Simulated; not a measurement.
The radon ion Rn15+, 71 electrons, occupied as [Kr] 4d10 4f14 5s1 5p6 5d3 6p1 (not the ground configuration). Calculated with a radial shooting solver on a logarithmic mesh with Libxc functionals: scalar-relativistic Kohn-Sham, LDA (Slater exchange, Perdew-Wang correlation), spin-polarised, spherical densities, finite nucleus; open shells are filled with parallel spins first (spin-orbit coupling, left out, can overturn this in heavy ions); Fermi nuclear charge, rms radius 5.6915 fm.

Unscreened Slater integrals over Kohn-Sham orbitals (eV). They are taken over the spin-up orbitals.

integral,value
"F0(6p,6p)",16.422
"F2(6p,6p)",8.9373
"F0(6p,5d)",19.219
"F2(6p,5d)",7.7124
"G1(6p,5d)",2.3038
"G3(6p,5d)",2.3468
"F0(6p,5p)",19.715
"F2(6p,5p)",7.1217
"G0(6p,5p)",1.3609
"G2(6p,5p)",1.9318
"F0(6p,5s)",20.077
"G1(6p,5s)",2.1805
"F0(5d,5d)",26.568
"F2(5d,5d)",14.239
"F4(5d,5d)",9.8037
"F0(5d,5p)",28.079
"F2(5d,5p)",14.881
"G1(5d,5p)",18.587
"G3(5d,5p)",11.820
"F0(5d,5s)",29.115
"G2(5d,5s)",13.357
"F0(5p,5p)",29.995
"F2(5p,5p)",16.281
"F0(5p,5s)",31.358
"G1(5p,5s)",21.086
"F0(5s,5s)",33.023

Derived for the open shells (J is the average intra-shell exchange parameter used in DFT+U). 5d: Racah B = F2/49 - 5 F4/441 = 0.1794 eV, C = 35 F4/441 = 0.7781 eV, C/B = 4.34, F4/F2 = 0.689, J = (F2 + F4)/14 = 1.717 eV. 6p: J = F2/5 = 1.787 eV.

Timing: the calculation behind this needed 0.34 s of wall time on one thread (processor not recorded).
